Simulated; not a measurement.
`CC(C)[Si]C(C)C` + `BN` → `BNC(C)C` + `CC(C)[SiH]`  (substitution at a C–Si bond)

Program: an electronic-structure code. Geometries: PBE0-D4/def2-TZVP. ΔE: electronic, gas phase. CBS: MP2 limit from def2 TZ/QZ plus the TZ coupled-cluster correction, frozen cores. This one scheme is used for every species. DFT in def2-TZVPP. One conformer a species, not always the lowest.

| level | ΔE (kJ/mol) |
| --- | --- |
| PBE-D4 | 29.0 |
| r2SCAN-D4 | 29.7 |
| r2SCAN0 | 29.0 |
| CAM-B3LYP | 29.3 |
| RPA@PBE/def2-TZVPP | 35.3 |
| HF/def2-SVP | 31.8 |
| HF/def2-TZVPP | 37.1 |
| MP2/CBS(def2) | 41.2 |

(1) What does CCSD(T)/CBS give? (Best estimate.)

Largest T1 diagnostic among the species: 0.012.

Answers

(1) The calculation gave: +39.7 kJ/mol. The listed levels differ from it by -10.7, -10.0, -10.7, -10.4, -4.4, -7.9, -2.6, 1.5 kJ/mol.

From BLYP to BHLYP (50 % exact exchange), in def2-TZVPP and without D4, ΔE moves by +3.2 kJ/mol. The D4 term adds +8.4 kJ/mol with B3LYP and +5.0 kJ/mol with PBE0; it sums over pairs of atoms, weighted by their polarisabilities, and B3LYP, whose exchange is more repulsive, gets the larger term.

B3LYP here is the variant with VWN-RPA as its local correlation; programs differ in this.

CCSD(T)/CBS has its own doubt, a few kJ/mol and more with outer-core shells, so smaller differences from it don't rank the levels.

Wall times of runs on species here (6 to 21 atoms): PBE0-D4/def2-TZVPP single point (4 runs), 0.65 to 4.6 s each on 2 to 4 threads, plus one NVIDIA H100 GPU for one of the runs; CCSD(T)/def2-TZVPP single point (4 runs), 2.1 s to 11 min each on 2 to 4 threads, plus one NVIDIA H100 GPU for one of the runs. They ran on AMD EPYC 7R13 or Arm Neoverse V2 (where recorded). Some hosts and some GPUs were shared, and the program was a development build.
